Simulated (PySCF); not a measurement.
A mixed set of molecules.

All values: CAM-B3LYP/def2-SVPD (PySCF) at PBE0-D3(BJ)/def2-SVP geometries, gas phase, one conformer each. Core orbitals are frozen in the response; Δα² is half the sum of the squared differences of the principal polarisabilities. Atoms past krypton carry effective core potentials. The calculation is non-relativistic apart from the core potentials, for selenium too.

Question: Rank by mean static polarisability, highest first.
A. `C[Si](C)(C)c1ccccc1`
B. `N#CCC1CC1`
C. `C=C(C)C=[Se]`
D. `[I][BiH2]`
E. `BP[SiH2]O`
F. `[PH3]->[Cu][Cl]`

Answer: A (19.24 Å³), D (12.94 Å³), C (12.70 Å³), E (11.24 Å³), F (9.48 Å³), B (8.96 Å³).

Question: Rank by dipole moment, highest first.
A. `[N:1]#[C:2][CH2:3][CH:4]1[CH2:5][CH2:6]1` with C2–C3–C4–C5 154°
B. `[H][Bi]([H])[I]`
C. Ag(CO)(SMe), `C[S][Ag]<-[C-]#[O+]`
D. `C[Si](C)(C)c1ccccc1`
E. `[BH2:1][PH:2][SiH2:3][OH:4]` with H–B1–P2–Si3 142° and -44°, B1–P2–Si3–O4 166°, P2–Si3–O4–H -54°
F. `[PH3]->[Cu][Cl]` (Cu(PH3)Cl)

Answer: F (8.21 D), C (4.87 D), A (4.21 D), B (3.07 D), E (0.61 D), D (0.13 D).

Question: Rank by HOMO energy, highest first.
A. `C=C(C)C=[Se]`
B. `BP[SiH2]O`
C. `[H][Bi]([H])[I]`
D. `[PH3]->[Cu][Cl]`
E. `C[S][Ag]<-[C-]#[O+]`
F. `C1CC1CC#N`

Answer: E (-7.01 eV), A (-7.49 eV), C (-8.34 eV), D (-8.49 eV), B (-8.67 eV), F (-10.19 eV).

All values together:

```csv
SMILES,formula,μ (D),HOMO (eV),LUMO (eV),α (Å³),Δα (Å³),electrons,α per electron (Å³),ΔSCF removal energy (eV)
C[S][Ag]<-[C-]#[O+],C2H3AgOS,4.87,-7.01,-1.50,12.35,9.01,86,0.144,7.75
C[Si](C)(C)c1ccccc1,C9H14Si,0.13,-8.35,0.62,19.24,7.62,82,0.235,8.91
[H][Bi]([H])[I],BiH2I,3.07,-8.34,-1.47,12.94,6.28,138,0.094,9.27
N#CCC1CC1,C5H7N,4.21,-10.19,1.12,8.96,3.28,44,0.204,11.03
BP[SiH2]O,BH6OPSi,0.61,-8.67,-0.69,11.24,4.13,48,0.234,9.47
[PH3]->[Cu][Cl],ClCuH3P,8.21,-8.49,-0.05,9.48,4.84,64,0.148,–
C=C(C)C=[Se],C4H6Se,2.73,-7.49,-1.84,12.70,10.22,64,0.199,–
```

Conformers: `[N:1]#[C:2][CH2:3][CH:4]1[CH2:5][CH2:6]1` with C2–C3–C4–C5 154°; `[BH2:1][PH:2][SiH2:3][OH:4]` with H–B1–P2–Si3 142° and -44°, B1–P2–Si3–O4 166°, P2–Si3–O4–H -54°; `[CH2:1]=[C:2]([CH3:3])[CH:4]=[Se:5]` with C1–C2–C4–Se5 180°.

A dash marks a removal energy that wasn't run or isn't settled.

Question: By how much does the ΔSCF value exceed −ε(HOMO) over the species that have both?

Answer: By 0.56 to 0.93 eV, 0.78 eV on average, over 5 species.

Timing: 7 timed runs behind this (TDDFT CAM-B3LYP/def2-SVPD; inputs of 4 to 24 atoms) needed 11 s to 5.7 min of wall time each (median 30 s), on one thread of AMD EPYC 7B13 or Intel Xeon 6975P-C (where recorded). Some hosts were shared, so the times are rough.
